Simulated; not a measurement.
A set of 12 reactions (substitution), with CCSD(T)/CBS values in kJ/mol:

| reaction | ΔE |
| --- | --- |
| `O[B]([GeH3])CCl` + HBr → `ClCBr` + `O[BH][GeH3]` | 74.4 |
| `C[CH](S)[SbH2]` + CH₃OH → `COC(C)S` + `[SbH3]` | 27.4 |
| `C=[CH][GeH2][CH2]F` + `O=CCO` → `O=CCOCF` + `C=[CH][GeH3]` | 21.3 |
| `C=CCS` + `CCNCC` → `C=CCN(CC)CC` + H₂S | 4.5 |
| `C=C=C(F)CN` + `N[SiH3]` → `C=C=C(F)N[SiH3]` + CH₃NH₂ | 16.9 |
| `CSc1ccccc1` + `C=C[Si](N)(O)Cl` → `C=C[Si](N)(Cl)OC` + `Sc1ccccc1` | 52.2 |
| `C=[CH][GeH2][CH2]F` + `COCO` → `C=COCOC` + `F[CH2][GeH3]` | 45.6 |
| `CN[SiH2]CN` + `N[Si]S` → `CS[Si]N` + `NC[SiH2]N` | -29.7 |
| `N=C(O)CS` + `O[SiH2]S` → `SCO[SiH2]S` + `N=CO` | 67.1 |
| `C[SiH2][GaH][Cl]` + `C[N](C)[Hf]([OH])([Cl])[N](C)C` → `C[O][Hf]([Cl])([N](C)C)[N](C)C` + `[SiH3][GaH][Cl]` | 87.1 |
| `C=CC(O)F` + `O[Si](F)(F)F` → `C=CO[Si](F)(F)F` + `OCF` | 56.6 |
| `ClC(Cl)(Cl)Br` + H–F → `FC(Cl)(Cl)Br` + HCl | -5.5 |

Isolated molecules relaxed with PBE0-D4/def2-TZVP; ΔE leaves out vibrations. CCSD(T)/CBS is the MP2 limit (def2-TZVPP, def2-QZVPP) plus CCSD(T) − MP2 in def2-TZVPP, frozen cores. This one scheme is used for every species. DFT in def2-TZVPP. B3LYP here is the variant with VWN-RPA as its local correlation; programs differ in this. def2 core potentials past Kr. For Br, Ga, Ge, Hf, Sb outer-core shells are correlated without core-valence functions, which leaves a few kJ/mol of doubt a bond. Scalar relativity is left out up to krypton. One conformer a species, not always the lowest.

Give the mean, mean absolute and largest difference (level minus CCSD(T)/CBS, kJ/mol) for: r2SCAN-D4, B3LYP-D4, ωB97X-V, ωB97M-V, PBE, PBE0, B3LYP, MP2/def2-TZVPP, CCSD/def2-TZVPP, CCSD(T)/def2-TZVPP, HF/def2-QZVPP, MP2/def2-QZVPP, HF/CBS(def2), CCSD/CBS(def2). (An estimate is asked.)

Computed: 
```csv
level,mean,mean absolute,largest
r2SCAN-D4,-6.3,7.0,-22.4
B3LYP-D4,-7.5,8.5,-15.5
ωB97X-V,-7.0,7.6,-20.0
ωB97M-V,-4.5,5.0,-16.9
PBE,-5.8,8.2,-18.2
PBE0,-4.2,6.2,-17.6
B3LYP,-7.6,10.5,-24.3
MP2/def2-TZVPP,1.3,2.7,5.3
CCSD/def2-TZVPP,-3.4,4.4,-13.6
CCSD(T)/def2-TZVPP,-3.2,3.9,-9.9
HF/def2-QZVPP,-9.7,13.6,-34.0
MP2/def2-QZVPP,3.1,4.4,11.1
HF/CBS(def2),-9.7,13.6,-33.9
CCSD/CBS(def2),-0.2,1.3,-3.7
```

The largest T1 diagnostic in the set is 0.014, for `C[O][Hf]([Cl])([N](C)C)[N](C)C` (customary mark 0.02).

CCSD(T)/CBS is a level of theory with its own doubt, and the functionals carry their triple-zeta basis error, so these figures describe this set and don't rank the functionals.

Wall-clock times of runs on species here (2 to 25 atoms): PBE0-D4/def2-TZVPP single point (47 runs), 0.15 to 16 s each on 2 to 4 threads, plus one NVIDIA H100 GPU for 8 of the runs; B97M-V/def2-TZVPP single point (30 runs), 0.45 to 75 s each on 2 to 4 threads, plus one NVIDIA H100 GPU for 4 of the runs; PBE0-D4/def2-TZVP relaxation (47 runs), 0.6 s to 5.1 min each on 2 to 4 threads, plus one NVIDIA H100 GPU for 9 of the runs; PBE0-D4/def2-TZVP vibrational analysis (27 runs), 1.2 s to 4.2 min each on 2 to 4 threads, plus one NVIDIA H100 GPU for one of the runs. They ran on various AMD EPYC, Arm Neoverse and Intel Xeon processors (where recorded). Some hosts and some GPUs were shared with other jobs. The program was a development build.
